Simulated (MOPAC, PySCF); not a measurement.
C₃H₂O, SMILES `C=C=C=O`, neutral singlet in the gas phase. 

Cartesian coordinates (Å):
```xyz
6

C     -1.0293    -0.0312     0.4367
C      0.2024    -0.3142     0.0632
C      1.4218     0.0454    -0.1577
O      2.5490     0.1924    -0.4050
H     -1.3339     0.9687     0.7453
H     -1.8066    -0.7926     0.4537
```
Charge 0, spin multiplicity 1.

All levels are single points at this geometry (PBE0-D4/def2-TZVP); Pople sets use spherical d functions. Orbital energies aren't observables, and empty levels follow the basis.

AM1 in MOPAC gives gap (eV) = 8.58.

Task: Estimate the gap (eV) from each of these levels: PBE-D3(BJ)/def2-TZVP in PySCF; PBE0-D4/def2-TZVP in PySCF; B3LYP/3-21G in PySCF; B3LYP/6-311+G** in PySCF; B3LYP/6-31G* in PySCF; M06-2X/6-31G* in PySCF; PBE/6-31G* in PySCF; HF/3-21G in PySCF; HF/6-31G* in PySCF; HF/STO-3G in PySCF; PM3 in MOPAC; PM6 in MOPAC.

Result: 
```
level                          gap (eV)
-----------------------------  --------
PBE-D3(BJ)/def2-TZVP in PySCF      1.93
PBE0-D4/def2-TZVP in PySCF         4.08
B3LYP/3-21G in PySCF               3.68
B3LYP/6-311+G** in PySCF           3.65
B3LYP/6-31G* in PySCF              3.71
M06-2X/6-31G* in PySCF             6.26
PBE/6-31G* in PySCF                1.93
HF/3-21G in PySCF                 10.77
HF/6-31G* in PySCF                10.94
HF/STO-3G in PySCF                11.75
PM3 in MOPAC                       8.35
PM6 in MOPAC                       8.38
```
